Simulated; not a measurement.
Nudged elastic band run: GeH4O2

input.yaml

```yaml
crystal:
  periodic: [false, false, false]
  atoms:
    - { symbol: Ge, position_ang: [0.195615, -0.038282, 0.140164] }
    - { symbol: H, position_ang: [0.030277, 0.102616, 1.685185] }
    - { symbol: H, position_ang: [1.635873, 0.029071, -0.394011] }
    - { symbol: O, position_ang: [-0.653404, 1.309966, -0.692958] }
    - { symbol: H, position_ang: [-1.557401, 1.433498, -0.349283] }
    - { symbol: O, position_ang: [-0.429839, -1.643078, -0.378499] }
    - { symbol: H, position_ang: [-1.232423, -1.890191, 0.1169] }
basis:
  gaussian: { orbitals: def2-SVP }
hamiltonian:
  xc: pbe
  dispersion: d4
neb:
  order_check: false
  images: 5
  f_tol: 0.05
  max_iterations: 60
  final_atoms:
    - { symbol: Ge, position_ang: [-1.79801859, -0.3828436, -1.27105718] }
    - { symbol: H, position_ang: [1.40016585, -0.28995823, 1.05450995] }
    - { symbol: H, position_ang: [2.08568119, -0.12809537, 1.36972397] }
    - { symbol: O, position_ang: [-1.54214755, 1.37598003, -0.98762615] }
    - { symbol: H, position_ang: [-0.90580852, 1.51187908, -0.25309077] }
    - { symbol: O, position_ang: [-0.66159272, -0.90633604, 0.06704351] }
    - { symbol: H, position_ang: [-0.58958164, -1.87702587, 0.14799466] }
  initial_path:
    images:
      - { positions_ang: [[0.195615, -0.038282, 0.140164], [0.030277, 0.102616, 1.685185], [1.635873, 0.029071, -0.394011], [-0.653404, 1.309966, -0.692958], [-1.557401, 1.433498, -0.349283], [-0.429839, -1.643078, -0.378499], [-1.232423, -1.890191, 0.1169]] }
      - { positions_ang: [[0.13002016, -0.0245257, 0.09285506], [0.38240856, 0.07007751, 1.57977498], [1.64490559, 0.02474149, -0.08280051], [-0.72032183, 1.35417045, -0.65359061], [-1.64208481, 1.35690351, -0.49642696], [-0.56168526, -1.57732447, -0.45015037], [-1.2445444, -1.90044279, 0.1378364]] }
      - { positions_ang: [[0.06442532, -0.01076941, 0.04554612], [0.73454011, 0.03753901, 1.47436497], [1.65393818, 0.02041198, 0.22840998], [-0.78723967, 1.3983749, -0.61422322], [-1.72676862, 1.28030903, -0.64357092], [-0.69353152, -1.51157094, -0.52180173], [-1.25666581, -1.91069458, 0.15877281]] }
      - { positions_ang: [[-0.00116952, 0.00298689, -0.00176282], [1.08667167, 0.00500052, 1.36895495], [1.66297077, 0.01608248, 0.53962047], [-0.8541575, 1.44257935, -0.57485584], [-1.81145243, 1.20371454, -0.79071488], [-0.82537778, -1.44581741, -0.5934531], [-1.26878721, -1.92094637, 0.17970921]] }
      - { positions_ang: [[-0.60011921, -0.12562327, -0.42486094], [1.19116973, -0.09331906, 1.26413995], [1.80387424, -0.03197681, 0.81632164], [-1.08348752, 1.42037957, -0.71244594], [-1.50957112, 1.30643606, -0.61150684], [-0.77078276, -1.26599029, -0.37328756], [-1.04238536, -1.9063062, 0.16913769]] }
      - { positions_ang: [[-1.1990689, -0.25423344, -0.84795906], [1.29566779, -0.19163865, 1.15932495], [1.94477771, -0.08003609, 1.0930228], [-1.31281753, 1.3981798, -0.85003604], [-1.20768982, 1.40915757, -0.43229881], [-0.71618774, -1.08616316, -0.15312202], [-0.8159835, -1.89166604, 0.15856618]] }
      - { positions_ang: [[-1.79801859, -0.3828436, -1.27105718], [1.40016585, -0.28995823, 1.05450995], [2.08568119, -0.12809537, 1.36972397], [-1.54214755, 1.37598003, -0.98762615], [-0.90580852, 1.51187908, -0.25309077], [-0.66159272, -0.90633604, 0.06704351], [-0.58958164, -1.87702587, 0.14799466]] }
```

Command:

```bash
$ dft run input.yaml --threads 1 --pin off --max-ram 2048MiB --backend cpu --events-out ev --progress --plain --runs-dir out
```

Output, in part (warnings, iteration lines):

```
NEB end point (image 0): max|allowed force component| = 1.530e-2 eV/Å (the criterion of neb.relax_end_points is 1.000e-2)
NEB end point (image 6): max|allowed force component| = 1.998e-2 eV/Å (the criterion of neb.relax_end_points is 1.000e-2)
NEB iter   1: max|band force component| = 2.526e2 eV/Å  barrier→ = 56.5928 eV  barrier← = 56.3350 eV  Δτ_max = 0.1914 Å  (220 SCF iters)
NEB iter   2: max|band force component| = 5.823e1 eV/Å  barrier→ = 25.0753 eV  barrier← = 24.8175 eV  Δτ_max = 0.2000 Å  (172 SCF iters)
NEB iter   3: max|band force component| = 3.359e1 eV/Å  barrier→ = 13.0686 eV  barrier← = 12.8108 eV  Δτ_max = 0.1975 Å  (187 SCF iters)
NEB iter   4: max|band force component| = 1.773e1 eV/Å  barrier→ = 6.2937 eV  barrier← = 6.0358 eV  Δτ_max = 0.1989 Å  (161 SCF iters)
NEB iter   5: max|band force component| = 1.023e1 eV/Å  barrier→ = 3.2724 eV  barrier← = 3.0145 eV  Δτ_max = 0.2000 Å  (165 SCF iters)
NEB iter   6: max|band force component| = 1.018e1 eV/Å  barrier→ = 4.0390 eV  barrier← = 3.7812 eV  Δτ_max = 0.0970 Å  (163 SCF iters)
NEB iter   7: max|band force component| = 8.346e0 eV/Å  barrier→ = 3.8157 eV  barrier← = 3.5579 eV  Δτ_max = 0.0979 Å  (143 SCF iters)
NEB iter   8: max|band force component| = 6.441e0 eV/Å  barrier→ = 3.6937 eV  barrier← = 3.4359 eV  Δτ_max = 0.1029 Å  (153 SCF iters)
NEB iter   9: max|band force component| = 3.448e0 eV/Å  barrier→ = 3.4381 eV  barrier← = 3.1802 eV  Δτ_max = 0.1018 Å  (152 SCF iters)
NEB iter  10: max|band force component| = 2.319e0 eV/Å  barrier→ = 3.0459 eV  barrier← = 2.7880 eV  Δτ_max = 0.2000 Å  (150 SCF iters)
NEB iter  11: max|band force component| = 2.515e0 eV/Å  barrier→ = 2.6967 eV  barrier← = 2.4388 eV  Δτ_max = 0.2000 Å  (158 SCF iters)
NEB iter  12: max|band force component| = 1.562e0 eV/Å  barrier→ = 1.7423 eV  barrier← = 1.4844 eV  Δτ_max = 0.2000 Å  (151 SCF iters)
NEB iter  13: max|band force component| = 2.317e0 eV/Å  barrier→ = 1.4110 eV  barrier← = 1.1531 eV  Δτ_max = 0.1010 Å  (159 SCF iters)
NEB iter  14: max|band force component| = 1.866e0 eV/Å  barrier→ = 1.3062 eV  barrier← = 1.0484 eV  Δτ_max = 0.1004 Å  (142 SCF iters)
NEB iter  15: max|band force component| = 1.712e0 eV/Å  barrier→ = 1.4679 eV  barrier← = 1.2101 eV  Δτ_max = 0.1024 Å  (145 SCF iters)
NEB iter  16: max|band force component| = 1.056e0 eV/Å  barrier→ = 1.3927 eV  barrier← = 1.1348 eV  Δτ_max = 0.2000 Å  (145 SCF iters)
NEB iter  17: max|band force component| = 1.384e0 eV/Å  barrier→ = 1.1020 eV  barrier← = 0.8441 eV  Δτ_max = 0.1008 Å  (165 SCF iters)
NEB iter  18: max|band force component| = 1.118e0 eV/Å  barrier→ = 1.1081 eV  barrier← = 0.8503 eV  Δτ_max = 0.2000 Å  (148 SCF iters)
NEB iter  19: max|band force component| = 5.751e0 eV/Å  barrier→ = 1.1411 eV  barrier← = 0.8833 eV  Δτ_max = 0.1020 Å  (151 SCF iters)
NEB iter  20: max|band force component| = 1.115e0 eV/Å  barrier→ = 1.0690 eV  barrier← = 0.8112 eV  Δτ_max = 0.1990 Å  (143 SCF iters)
NEB iter  21: max|band force component| = 1.952e0 eV/Å  barrier→ = 1.0518 eV  barrier← = 0.7939 eV  CI = image 1  Δτ_max = 0.2000 Å  (153 SCF iters)
NEB iter  22: max|band force component| = 1.101e0 eV/Å  barrier→ = 0.4868 eV  barrier← = 0.2289 eV  CI = image 2  Δτ_max = 0.1978 Å  (159 SCF iters)
NEB iter  23: max|band force component| = 1.466e0 eV/Å  barrier→ = 0.9083 eV  barrier← = 0.6505 eV  CI = image 1  Δτ_max = 0.2000 Å  (158 SCF iters)
NEB iter  24: max|band force component| = 1.641e0 eV/Å  barrier→ = 0.9044 eV  barrier← = 0.6466 eV  CI = image 1  Δτ_max = 0.2000 Å  (157 SCF iters)
NEB iter  25: max|band force component| = 1.610e0 eV/Å  barrier→ = 0.7241 eV  barrier← = 0.4663 eV  CI = image 5  Δτ_max = 0.1997 Å  (156 SCF iters)
NEB iter  26: max|band force component| = 2.003e0 eV/Å  barrier→ = 1.0850 eV  barrier← = 0.8271 eV  CI = image 1  Δτ_max = 0.2000 Å  (139 SCF iters)
NEB iter  27: max|band force component| = 1.713e0 eV/Å  barrier→ = 0.6078 eV  barrier← = 0.3499 eV  CI = image 5  Δτ_max = 0.1954 Å  (144 SCF iters)
NEB iter  28: max|band force component| = 2.280e0 eV/Å  barrier→ = 1.0687 eV  barrier← = 0.8108 eV  CI = image 1  Δτ_max = 0.2000 Å  (138 SCF iters)
NEB iter  29: max|band force component| = 1.639e0 eV/Å  barrier→ = 0.5071 eV  barrier← = 0.2492 eV  CI = image 5  Δτ_max = 0.1948 Å  (142 SCF iters)
NEB iter  30: max|band force component| = 2.378e0 eV/Å  barrier→ = 1.0539 eV  barrier← = 0.7960 eV  CI = image 1  Δτ_max = 0.2000 Å  (144 SCF iters)
NEB iter  31: max|band force component| = 1.727e0 eV/Å  barrier→ = 0.5092 eV  barrier← = 0.2513 eV  CI = image 5  Δτ_max = 0.1906 Å  (148 SCF iters)
NEB iter  32: max|band force component| = 2.494e0 eV/Å  barrier→ = 1.0545 eV  barrier← = 0.7967 eV  CI = image 1  Δτ_max = 0.2000 Å  (146 SCF iters)
NEB iter  33: max|band force component| = 1.470e0 eV/Å  barrier→ = 0.5276 eV  barrier← = 0.2697 eV  CI = image 5  Δτ_max = 0.1973 Å  (147 SCF iters)
NEB iter  34: max|band force component| = 2.521e0 eV/Å  barrier→ = 1.0087 eV  barrier← = 0.7508 eV  CI = image 1  Δτ_max = 0.1996 Å  (147 SCF iters)
NEB iter  35: max|band force component| = 1.487e0 eV/Å  barrier→ = 0.5400 eV  barrier← = 0.2822 eV  CI = image 5  Δτ_max = 0.1892 Å  (154 SCF iters)
NEB iter  36: max|band force component| = 2.532e0 eV/Å  barrier→ = 0.9558 eV  barrier← = 0.6980 eV  CI = image 1  Δτ_max = 0.1998 Å  (150 SCF iters)
NEB iter  37: max|band force component| = 1.389e0 eV/Å  barrier→ = 0.5349 eV  barrier← = 0.2770 eV  CI = image 5  Δτ_max = 0.1869 Å  (149 SCF iters)
NEB iter  38: max|band force component| = 2.360e0 eV/Å  barrier→ = 0.9003 eV  barrier← = 0.6424 eV  CI = image 1  Δτ_max = 0.2000 Å  (145 SCF iters)
NEB iter  39: max|band force component| = 1.553e0 eV/Å  barrier→ = 0.5283 eV  barrier← = 0.2704 eV  CI = image 5  Δτ_max = 0.1932 Å  (152 SCF iters)
NEB iter  40: max|band force component| = 2.269e0 eV/Å  barrier→ = 0.8378 eV  barrier← = 0.5799 eV  CI = image 1  Δτ_max = 0.2000 Å  (154 SCF iters)
NEB iter  41: max|band force component| = 1.670e0 eV/Å  barrier→ = 0.5411 eV  barrier← = 0.2833 eV  CI = image 5  Δτ_max = 0.1943 Å  (154 SCF iters)
NEB iter  42: max|band force component| = 2.254e0 eV/Å  barrier→ = 0.8018 eV  barrier← = 0.5440 eV  CI = image 1  Δτ_max = 0.2000 Å  (155 SCF iters)
NEB iter  43: max|band force component| = 1.725e0 eV/Å  barrier→ = 0.5403 eV  barrier← = 0.2824 eV  CI = image 5  Δτ_max = 0.1997 Å  (153 SCF iters)
NEB iter  44: max|band force component| = 2.426e0 eV/Å  barrier→ = 0.8488 eV  barrier← = 0.5909 eV  CI = image 1  Δτ_max = 0.2000 Å  (158 SCF iters)
NEB iter  45: max|band force component| = 1.849e0 eV/Å  barrier→ = 0.5411 eV  barrier← = 0.2832 eV  CI = image 5  Δτ_max = 0.1935 Å  (155 SCF iters)
NEB iter  46: max|band force component| = 2.361e0 eV/Å  barrier→ = 0.7925 eV  barrier← = 0.5346 eV  CI = image 1  Δτ_max = 0.2000 Å  (155 SCF iters)
NEB iter  47: max|band force component| = 1.657e0 eV/Å  barrier→ = 0.5450 eV  barrier← = 0.2871 eV  CI = image 5  Δτ_max = 0.1922 Å  (154 SCF iters)
NEB iter  48: max|band force component| = 2.282e0 eV/Å  barrier→ = 0.7354 eV  barrier← = 0.4775 eV  CI = image 1  Δτ_max = 0.2000 Å  (154 SCF iters)
NEB iter  49: max|band force component| = 1.750e0 eV/Å  barrier→ = 0.5420 eV  barrier← = 0.2841 eV  CI = image 5  Δτ_max = 0.1960 Å  (154 SCF iters)
NEB iter  50: max|band force component| = 2.296e0 eV/Å  barrier→ = 0.7143 eV  barrier← = 0.4565 eV  CI = image 1  Δτ_max = 0.2000 Å  (153 SCF iters)
NEB iter  51: max|band force component| = 1.782e0 eV/Å  barrier→ = 0.5405 eV  barrier← = 0.2826 eV  CI = image 5  Δτ_max = 0.1966 Å  (155 SCF iters)
NEB iter  52: max|band force component| = 2.319e0 eV/Å  barrier→ = 0.6960 eV  barrier← = 0.4381 eV  CI = image 1  Δτ_max = 0.2000 Å  (151 SCF iters)
NEB iter  53: max|band force component| = 1.800e0 eV/Å  barrier→ = 0.5372 eV  barrier← = 0.2793 eV  CI = image 5  Δτ_max = 0.1928 Å  (151 SCF iters)
NEB iter  54: max|band force component| = 2.339e0 eV/Å  barrier→ = 0.6801 eV  barrier← = 0.4222 eV  CI = image 1  Δτ_max = 0.2000 Å  (159 SCF iters)
NEB iter  55: max|band force component| = 1.813e0 eV/Å  barrier→ = 0.5375 eV  barrier← = 0.2796 eV  CI = image 5  Δτ_max = 0.1977 Å  (153 SCF iters)
NEB iter  56: max|band force component| = 2.353e0 eV/Å  barrier→ = 0.6643 eV  barrier← = 0.4065 eV  CI = image 1  Δτ_max = 0.2000 Å  (155 SCF iters)
NEB iter  57: max|band force component| = 1.835e0 eV/Å  barrier→ = 0.5361 eV  barrier← = 0.2782 eV  CI = image 5  Δτ_max = 0.1919 Å  (154 SCF iters)
NEB iter  58: max|band force component| = 2.354e0 eV/Å  barrier→ = 0.6477 eV  barrier← = 0.3899 eV  CI = image 1  Δτ_max = 0.2000 Å  (161 SCF iters)
NEB iter  59: max|band force component| = 1.852e0 eV/Å  barrier→ = 0.5384 eV  barrier← = 0.2805 eV  CI = image 5  Δτ_max = 0.1981 Å  (156 SCF iters)
NEB iter  60: max|band force component| = 2.360e0 eV/Å  barrier→ = 0.6326 eV  barrier← = 0.3747 eV  CI = image 1  Δτ_max = 0.2000 Å  (158 SCF iters)
Error: NEB band did not converge after 60 iterations: max|band force component| = 2.36e0 eV/Å (threshold 5.0e-2); raise `neb.max_iterations` in a new run, which can start from the last band evaluated (`neb.initial_path`, with `crystal.atoms` and `neb.final_atoms` set to its first and last images), …
```

It did not converge within its limit. The band didn't meet its force threshold, so its energies are provisional: the largest band force was still 2.36 eV/Å, and over the last iterations the top moved between 0.54 and 0.65 eV. Neighbouring images lie up to 1.9 Å apart, so the band is torn or far too coarse. The orbitals stay closed-shell, which can raise the energy where a bond breaks towards radicals; this wasn't checked here.

Final band (atoms are numbered from 1 in the order of the input):

```
image  path coordinate (Å)  energy (kcal/mol)  Ge1–H2 (Å)  Ge1–H3 (Å)  H2–H3 (Å)
    0                 0.00                0.0        1.56        1.54       2.63
    1                 1.44               14.6        1.66        1.53       2.20
    2                 3.32                8.8        2.92        2.63       0.77
    3                 5.20                6.0        3.67        4.37       0.77
    4                 7.08                9.1        3.85        4.32       0.77
    5                 8.96               12.3        3.73        4.43       0.77
    6                10.50                5.9        3.96        4.70       0.77
```

Time of the run: 8.2 min on 1 thread of Arm Neoverse V2, with other jobs on the host, peak memory 0.14 GiB.
